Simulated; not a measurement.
The numbers below are computed, except where a source is named.
Species: Ta IV. Configuration: [Kr] 4d10 4f14 5s2 5p5 5d2 5f1 (not the ground configuration). Code: a radial shooting solver on a logarithmic mesh with Libxc functionals. Model: scalar-relativistic Kohn-Sham, XLYP, spin-polarised, spherical densities, finite nucleus; open shells are filled with parallel spins first (spin-orbit coupling, left out, can overturn this in heavy ions); Fermi nuclear charge, rms radius 5.3507 fm.

Normalised radial functions P(r) = r R(r), r in bohr:

r         5s down  4f down    5d up
0.001287   0.0758   0.0000   0.0000
0.002047   0.1052   0.0000   0.0000
0.003281   0.1407   0.0000   0.0001
0.005219   0.1740   0.0000   0.0004
0.008367   0.1879   0.0000   0.0016
0.01331    0.1486   0.0002   0.0052
0.02133    0.0166   0.0012   0.0170
0.03393   -0.1868   0.0060   0.0488
0.05439   -0.2917   0.0280   0.1205
0.08651   -0.0259   0.1081   0.2213
0.1387     0.4048   0.3407   0.2356
0.2206     0.0801   0.7775  -0.0203
0.3536    -0.6164   1.2131  -0.3659
0.5624     0.1032   1.2007  -0.1783
0.9017     1.1179   0.7565   0.4916
1.434      0.7481   0.3007   0.8451
2.299      0.1402   0.0633   0.5635
3.656      0.0057   0.0052   0.1521
5.862      0.0000   0.0001   0.0104
9.323      0.0000   0.0000   0.0001

5s down: eigenvalue -108.30 eV, 4 radial nodes at r = 0.0222, 0.0888, 0.231, 0.542 bohr, <r> = 1.08 bohr, 90 % of the charge inside 1.55 bohr. 4f down: eigenvalue -61.633 eV, 0 radial nodes, <r> = 0.629 bohr, 90 % of the charge inside 1.05 bohr. 5d up: eigenvalue -36.040 eV, 2 radial nodes at r = 0.215, 0.646 bohr, <r> = 1.73 bohr, 90 % of the charge inside 2.59 bohr.

The run behind this needed 0.45 s of wall time on one thread (processor not recorded).
